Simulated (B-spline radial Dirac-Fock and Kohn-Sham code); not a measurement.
These are calculated numbers from a radial atomic solver; the model is multi-electron Dirac-Fock with separately optimised hole states, Breit and Lamb-shift corrections added in first order. Correlation and solid-state effects are left out.

**Question.** An atom or ion in its tabulated ground configuration has these computed binding energies (the last is its least bound level). Which is it?

```
level  binding energy (eV)
    K              15178.4
   L1               2758.7
   L2               2564.9
   M1                959.7
 M2,3                886.7
```

**Answer.** Kr²⁰⁺: Z = 36 with 16 electrons, [Ne] 3s2 3p4. The hydrogen-like estimate √(E/Ry) = 33.4 for the K level lies 2.6 below Z; the outermost level, at 886.7 eV, fixes the charge.

**Question.** Identify the element and charge state from the binding energies below (tabulated ground configuration; the least bound level is included).

```tsv
level	binding energy (eV)
1s	150348.1
2p3/2	26071.5
3s	11910.6
3p1/2	11495.0
3d5/2	9082.0
4s	5849.7
4p	5328.6
```

**Answer.** Md⁷⁰⁺: Z = 101 with 31 electrons, [Ar] 3d10 4s2 4p1. The hydrogen-like estimate √(E/Ry) = 105.1 for the K level lies 4.1 above Z (screening lowers it, relativity raises it); the outermost level, at 5328.6 eV, fixes the charge.
